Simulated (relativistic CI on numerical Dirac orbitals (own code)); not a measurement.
Og43+: q coefficients and field-shift factors

Computed by Dirac-Coulomb-Breit CI, KLI orbitals optimised for each configuration, derivatives by finite differences, unscaled Slater integrals, QED left out (own radial code, finite nucleus).

CI space (outside the closed core [Kr] 4d10 4f14): 5s2.5p6.5d7, 5s2.5p6.5d6.5f, 5s2.5p5.5d8, 5s2.5p4.5d9, 5s2.5p6.5d6.6s, 5s.5p6.5d8, 5s2.5p6.5d5.6s2, 5p6.5d9. Levels of other configurations are missing.

With x = (α/α₀)² − 1 an excitation energy changes as ω = ω₀ + qx; K = 2q/ω₀ is the relative enhancement. Terms are leading LS components, so labels can repeat. The field-shift factor is F = δν/δ⟨r²⟩ for the transition from the lowest level.

Lowest level 5s2.5p6.5d7 4F_9/2.

```
                  Level  ω₀ (cm⁻¹)   q (cm⁻¹)  F (GHz/fm²)
     5s2.5p6.5d7 2P_3/2      33398      887.7         3.17
     5s2.5p6.5d7 2D_5/2      57108       3615         9.32
     5s2.5p6.5d7 4F_7/2     415255     434200          283
     5s2.5p6.5d7 4F_9/2     436924     431700          283
     5s2.5p6.5d7 4P_3/2     441948     434000          293
     5s2.5p6.5d7 4P_5/2     450279     436200          293
     5s2.5p6.5d7 2P_1/2     452304     434700          281
    5s2.5p6.5d7 2H_11/2     464899     431400          289
     5s2.5p6.5d7 2F_7/2     482870     434200          297
     5s2.5p6.5d7 2F_5/2     490247     430700          301
     5s2.5p6.5d7 2D_3/2     543768     434100          304
     5s2.5p6.5d7 4F_5/2     851720     867200          567
     5s2.5p6.5d7 4P_3/2     863399     869100          567
     5s2.5p6.5d7 4P_1/2     880765     869700          563
     5s2.5p6.5d7 2H_9/2     883397     865800          574
     5s2.5p6.5d7 2G_7/2     888230     864500          574
     5s2.5p6.5d7 2D_5/2     959208     869100          580
     5s2.5p6.5d7 2D_3/2    1309854  1.304e+06          848
 5s2.5p6.5d6.5f 4G°_9/2    1837421       6336          522
 5s2.5p6.5d6.5f 4F°_7/2    1853072      24100          533
5s2.5p6.5d6.5f 4H°_11/2    1859053     -446.4          523
 5s2.5p6.5d6.5f 4D°_5/2    1866826       8365          526
 5s2.5p6.5d6.5f 4D°_1/2    1871362      13870          529
```

At this charge energies of transitions that change n are usually good to better than 1 %, and those within a shell (Δn = 0) to a few per cent.

Task: Which transition from the lowest level has the largest |K|?

Result: 5s2.5p6.5d7 4F_7/2 at 415255 cm⁻¹, K = 2.09.
